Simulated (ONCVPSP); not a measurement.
How hard is this La (Z = 57) ONCV potential?

ONCVPSP 4.0.1 input, shortened (lines: element, Z, core and valence counts, functional; n l f; lmax; l rc ep ncon nbas qcut; lloc lpopt rc5 dvloc0; l nproj debl; icmod fcfact rcfact), PW91, scalar-relativistic:

```
  La 57.00    9    4  -109134      upf
    1    0    2.00
    2    0    2.00
    2    1    6.00
    3    0    2.00
    3    1    6.00
    3    2   10.00
    4    0    2.00
    4    1    6.00
    4    2   10.00
    5    0    2.00
    5    1    6.00
    5    2    1.00
    6    0    1.00
    3
    0    2.20    0.00    4    8    4.90
    1    2.15    0.00    3    6    6.30
    2    3.90    0.00    3    8    4.50
    3    3.40    0.05    4    7    3.10
    4    3    1.40    2.00
    0    3    2.00
    1    2    0.40
    2    3    2.00
    3    3    0.60
    2    0.70    0.95
```

In the p channel the program set the typed energies aside and used -1.038, 0.250 Ha. In the f channel the program set the typed energies aside and used -0.377, 0.223, 0.823 Ha.

Q: For each optimised wave give the share of its norm inside rc, the residual kinetic energy above qcut (Ha) and the cutoffs (Ha) for errors of 10, 1, 0.1 and 0.01 mHa per electron.

A:

| wave | norm inside rc | residual KE | 10 mHa | 1 mHa | 0.1 mHa | 0.01 mHa |
| --- | --- | --- | --- | --- | --- | --- |
| 5s | 0.894 | 4.3e-05 | 7.2 | 9.4 | 11.5 | 29.6 |
| 6s | 0.063 | 3.0e-05 | 6.0 | 8.8 | 11.1 | 16.4 |
| s projector 3 | 0.095 | 3.6e-04 | 8.3 | 11.0 | 15.7 | 30.0 |
| 5p | 0.750 | 1.2e-06 | 8.7 | 12.6 | 15.4 | 17.4 |
| p projector 2 | 0.145 | 1.4e-06 | 8.4 | 13.0 | 16.0 | 18.3 |
| 5d | 0.852 | 1.3e-09 | 3.9 | 5.3 | 6.5 | 7.5 |
| d projector 2 | 0.174 | 2.0e-07 | 5.3 | 6.7 | 7.8 | 8.7 |
| d projector 3 | 0.189 | 1.8e-04 | 6.9 | 8.3 | 12.0 | 26.0 |
| f projector 1 | 0.989 | 1.9e-01 | 15.7 | 19.1 | 27.2 | 42.5 |
| f projector 2 | 0.161 | 1.3e-01 | 11.2 | 21.1 | 23.8 | 29.9 |
| f projector 3 | 0.413 | 8.8e-01 | 23.8 | 29.6 | 36.6 | 49.5 |

The occupied waves need 13 Ha and 15 Ha for 1 and 0.1 mHa. Note: ghosts flagged at negative energy: f at -135.4 eV; GHOST(+) flagged for s at 157.5 eV. A true bound ghost makes a file unfit for plane-wave use.

Run time: the ONCVPSP run behind this took 7 s of wall time on one thread (processor not recorded).
